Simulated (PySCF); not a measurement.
NICS in isomers of C10H12O.

Probes without a nucleus sit at each ring's centroid and 1 Å off its mean plane on both sides; NICS is minus the shielding there, NICSzz its component along the normal. Level: GIAO PBE0/pcSseg-1 (PySCF, non-relativistic, gas phase) on the GFN2-xTB geometries, one conformer each. Atom numbers follow the mapped SMILES.

Question: Order these rings by mean NICS(1)zz, lowest (most negative) first (ppm).
A. ring C4–C5–C8–C9–C10 in `[CH3:1][C:2]#[C:3][C:4]1=[C:5]([CH2:6][CH3:7])[CH2:8][CH2:9][C:10]1=[O:11]`
B. ring C6–C7–C8–C9–C10–C11 in `[CH3:1][CH2:2][CH2:3][C:4](=[O:5])[c:6]1[cH:7][cH:8][cH:9][cH:10][cH:11]1`
C. ring C6–C7–C8–C9–C10–C11 in `[CH3:1][CH:2]([CH3:3])[O:4][CH:5]1[c:6]2[cH:7][cH:8][cH:9][cH:10][c:11]21`
D. ring C2–C3–C4–C6–C9–C11 in `[CH3:1][c:2]1[cH:3][c:4]([CH3:5])[c:6]([CH:7]=[O:8])[c:9]([CH3:10])[cH:11]1`
E. ring C3–C4–C5–C6–C7–C8 in `[CH3:1][O:2][c:3]1[cH:4][cH:5][cH:6][c:7]2[c:8]1[CH2:9][CH2:10][CH2:11]2`

Answer: C (-28.9), B (-27.8), E (-26.2), D (-23.9), A (-4.3).

```tsv
SMILES	ring	NICS(0)	NICS(1)	NICS(1)zz	HOMA	rms pucker (Å)	ring atoms with four or more neighbours
CC(C)OC1c2ccccc21	6-membered carbocycle; formal bonds all aromatic	-8.1	-11.5	-28.9	0.92	0.01	0
CCCC(=O)c1ccccc1	6-membered carbocycle; formal bonds all aromatic	-8.3	-11.3	-27.8	0.99	0.00	0
COc1cccc2c1CCC2	6-membered carbocycle; formal bonds all aromatic	-9.3	-11.1	-26.2	1.00	0.00	0
Cc1cc(C)c(C=O)c(C)c1	6-membered carbocycle; formal bonds all aromatic	-7.6	-10.4	-23.9	0.96	0.00	0
CC#CC1=C(CC)CCC1=O	5-membered carbocycle; formal bonds 1 double, 4 single	0.1	-3.6	-4.3	–	0.01	2
```

NICS(0) gives another order. The isotropic NICS(1) gives the same order. Over the 4 rings with a HOMA value its correlation coefficient with NICS(1)zz is 0.25. HOMA uses Krygowski's 1993 parameters; it is left out where a ring has a four-coordinate atom, a triple bond, no multiple bond or a kind of bond without parameters. NICS(1) and NICS(1)zz are means over the two faces.

Timing: 5 timed runs behind this (PBE0/pcSseg-1 NMR shielding; inputs of 23 atoms) took 41 s to 2.4 min of wall time each (median 61 s), on one thread of Intel Xeon 6975P-C (where recorded). Some hosts were shared with other jobs.
